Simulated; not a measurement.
One change: `O[CH2][Al]([F])[Cl]` becomes `C[NH][Al]([F])[Cl]`.

PBE0-D4/def2-TZVP geometries, multiplicity 1. Each molecule was computed in one conformer, which needn't be the lowest.

| property | `O[CH2][Al]([F])[Cl]` |
| --- | --- |
| size of the dipole moment (B3LYP/def2-TZVPP) / D | 1.14 |
| HOMO energy (B3LYP/def2-TZVPP) / eV | -7.47 |
| LUMO energy (ωB97M-V/def2-TZVPP) / eV | 0.81 |
| size of the dipole moment (PBE/def2-TZVPP) / D | 1.15 |
| zero-point energy (PBE0-D4/def2-TZVP) / kJ/mol | 119.5 |
| LUMO energy (PBE/def2-TZVPP) / eV | -1.60 |

(1) What does the change do to each property? (Estimate.)

Results:

(1) The program gave:
```
                                        property  `C[NH][Al]([F])[Cl]`  shift
size of the dipole moment (B3LYP/def2-TZVPP) / D                  2.46   1.32
             HOMO energy (B3LYP/def2-TZVPP) / eV                 -7.05   0.42
           LUMO energy (ωB97M-V/def2-TZVPP) / eV                  1.07   0.26
  size of the dipole moment (PBE/def2-TZVPP) / D                  2.46   1.31
  zero-point energy (PBE0-D4/def2-TZVP) / kJ/mol                 154.7   35.2
               LUMO energy (PBE/def2-TZVPP) / eV                 -1.42   0.18
```

With PBE0 the HOMO rises by 0.43 eV and the LUMO rises by 0.23 eV, so the gap narrows by about 0.20 eV. PBE moves the HOMO by 0.27 eV and ωB97M-V by 0.41 eV. The zero-point energy changes by 35.2 kJ/mol with +3 modes. Dipoles are sizes alone; their direction can turn.

B3LYP here is the variant with VWN-RPA as its local correlation; programs differ in this.

Positive LUMOs are unbound, so they and the gaps depend on the basis.

Wall times of runs on species here (8 to 9 atoms): PBE0-D4/def2-TZVPP single point (2 runs), 2.1 to 4.7 s each; B97M-V/def2-TZVPP single point (2 runs), 6 to 14 s each; wB97M-V/def2-TZVPP single point (2 runs), 8 to 19 s each; PBE0-D4/def2-TZVP relaxation (2 runs), 17 to 80 s each; PBE0-D4/def2-TZVP vibrational analysis (2 runs), 91 s to 2.9 min each. They ran on 2 to 4 threads of Arm Neoverse V1 or Arm Neoverse V2. The hosts were shared, and the program was a development build.
